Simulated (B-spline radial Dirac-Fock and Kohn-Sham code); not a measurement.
Electron momentum distribution of Md¹⁵⁺: Compton profiles

System: the Md¹⁵⁺ ion, [Xe] 4f14 5d10 5f6 6s2.

Calculated with a radial finite-basis atomic code, using the impulse approximation on configuration-average Dirac-Fock orbitals. pz is in atomic units of momentum; subshell profiles are per electron, for a selection of subshells; open shells are spread over both j values by their weights.

```
 pz   J total   J 4d3/2   J 4f5/2   J 5f7/2   J 6s1/2
  0     6.007    0.0506    0.0396     0.109     0.353
0.2     5.983    0.0506    0.0396     0.109     0.343
0.3     5.953    0.0506    0.0396     0.109     0.330
0.4     5.914    0.0506    0.0396     0.109     0.314
0.5     5.865    0.0506    0.0396     0.109     0.294
0.6     5.810    0.0506    0.0396     0.109     0.271
0.8     5.683    0.0506    0.0396     0.109     0.222
  1     5.548    0.0506    0.0396     0.109     0.173
1.2     5.414    0.0506    0.0396     0.108     0.129
1.4     5.286    0.0506    0.0396     0.108    0.0947
1.6     5.166    0.0505    0.0396     0.108    0.0708
1.8     5.050    0.0505    0.0396     0.107    0.0564
  2     4.933    0.0505    0.0396     0.106    0.0492
2.5     4.602    0.0504    0.0396     0.100    0.0463
  3     4.189    0.0502    0.0396    0.0900    0.0429
  4     3.275    0.0491    0.0394    0.0598    0.0206
  5     2.570    0.0466    0.0389    0.0320   0.00813
  7     1.845    0.0366    0.0357   0.00665   0.00621
 10     1.221    0.0176    0.0259   0.00258   0.00145
 15    0.6233   0.00329    0.0104   0.00175  0.000775
 20    0.3605   0.00215   0.00340  0.000653  0.000224
 30    0.1489   0.00136  0.000354  6.96e-05  8.24e-05
 40   0.07316  0.000475  4.52e-05  8.53e-06  4.07e-05
 60   0.02450  5.13e-05  1.51e-06    < 1e-6  3.73e-06
100  0.006138  1.53e-06    < 1e-6    < 1e-6  2.18e-06
```

J(0) = 6.007. The 6s1/2 subshell gives the largest part, 12 %.

Mean momentum ⟨p⟩ by subshell (a.u.): 1s1/2 135, 2s1/2 47.9, 2p1/2 61.5, 2p3/2 46.2, 3s1/2 23.2, 3p1/2 27.6, 3p3/2 23.0, 3d3/2 27.6, 3d5/2 26.4, 4s1/2 12.5, 4p1/2 14.1, 4p3/2 12.3, 4d3/2 13.9, 4d5/2 13.3, 4f5/2 14.8, 4f7/2 14.5, 5s1/2 6.58, 5p1/2 7.10, 5p3/2 6.27, 5d3/2 6.61, 5d5/2 6.37, 5f5/2 6.15, 5f7/2 6.05, 6s1/2 3.59.
